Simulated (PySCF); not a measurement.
1,1-dichloro-2,2-difluoroethane (C₂H₂Cl₂F₂), SMILES ClC(C(F)F)Cl. Atoms are numbered in the order given.

```xyz
8

F     -1.4804    -1.3376     0.8243
C     -1.1308    -0.0893     0.4676
F     -1.6291     0.1654    -0.7467
C      0.3908     0.0164     0.4689
Cl     1.0973    -1.0771    -0.7219
Cl     0.8565     1.7028     0.1944
H     -1.5563     0.6273     1.1930
H      0.7680    -0.2772     1.4568
```

Coordinates come from a PBE0-D3(BJ)/def2-SVP optimisation. The values are those of a single conformer.

Calculation: PBE/def2-TZVP (PySCF).

ESP charges are fitted to the potential on shells at 1.4 to 2.0 van der Waals radii. Atomic charges (e):

```
atom  meta-Löwdin         IAO  ESP fit  Löwdin
----  -----------  ----------  -------  ------
F1          -0.26       -0.28    -0.15    0.19
C2           0.43        0.43     0.32   -0.59
F3          -0.25       -0.27    -0.13    0.20
C4          -0.09  (withheld)    -0.55   -0.79
Cl5         -0.05       -0.03     0.06    0.36
Cl6         -0.06       -0.04     0.03    0.35
H7           0.12  (withheld)     0.11    0.13
H8           0.16  (withheld)     0.31    0.14
```

### Question
What belongs in the gaps? (The exact figures need the calculation; the answer reports its results.)

### Answer

- C4, IAO: -0.15
- H7, IAO: 0.15
- H8, IAO: 0.19

### Question
Give the Mayer and Wiberg (Löwdin basis) orders of the bonds. (The exact figures need the calculation; the answer reports its results.)

### Answer

| bond | Mayer | Wiberg |
|---|---|---|
| F1–C2 | 1.12 | 1.78 |
| C2–F3 | 1.15 | 1.80 |
| C2–C4 | 0.95 | 1.22 |
| C4–Cl5 | 1.13 | 1.69 |
| C4–Cl6 | 1.11 | 1.67 |
| C2–H7 | 0.95 | 0.85 |
| C4–H8 | 0.94 | 0.86 |
